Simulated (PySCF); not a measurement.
W(C2H4)(CO)5, C7H4O5W (singlet state).
SMILES: `[O+]#[C-]->[W]1(<-[C-]#[O+])(<-[C-]#[O+])(<-[C-]#[O+])(<-[C-]#[O+])<-[CH2]=[CH2]->1`

The closed-shell ground state was solved at several levels (PySCF, density fitting, gas phase). Geometry: PBE0-D3(BJ)/def2-SVP; no solvent, vibrations or thermal averaging. Atoms past krypton carry effective core potentials; spin–orbit coupling is left out.

```json
{"level": "PBE0/pcSseg-1 (def2-TZVP on W)", "basis functions": "264", "total energy (Eh)": "-711.7080", "HOMO (eV)": "-6.61", "LUMO (eV)": "-1.77", "gap (eV)": "4.84", "dipole (D)": "2.72"}
{"level": "KT2/pcSseg-1 (def2-TZVP on W)", "basis functions": "264", "total energy (Eh)": "-723.0826", "HOMO (eV)": "-5.85", "LUMO (eV)": "-2.63", "gap (eV)": "3.22", "dipole (D)": "2.68"}
```

Problem. What might CAM-B3LYP/def2-SVPD (322 basis functions) give for the same quantities?

Solution. Total energy -711.6750 Eh, HOMO -7.67 eV, LUMO -0.79 eV, gap 6.88 eV, dipole 2.79 D.

Problem. Over all these levels, which gives the widest orbital gap and which the narrowest?

Solution. CAM-B3LYP/def2-SVPD (range-separated hybrid) has the widest, 6.88 eV, and KT2/pcSseg-1 (def2-TZVP on W) (GGA) the narrowest, 3.22 eV. Functional and basis both differ between the two, so the spread mixes both effects.

Problem. How far do the dipole and the HOMO energy spread over the levels?

Solution. The dipole runs from 2.68 to 2.79 D (mean 2.73 D) and the HOMO from -7.67 to -5.85 eV.

Wall times with 17 atoms in the input: KT2/pcSseg-1 W:def2-TZVP NMR shielding, 1.7 min; PBE0/pcSseg-1 W:def2-TZVP NMR shielding, 1.9 min; TDDFT CAM-B3LYP/def2-SVPD, 5.2 min. They ran on one thread of Arm Neoverse V1. This isn't a like-for-like benchmark. The hosts were shared with other jobs, which can slow a run.
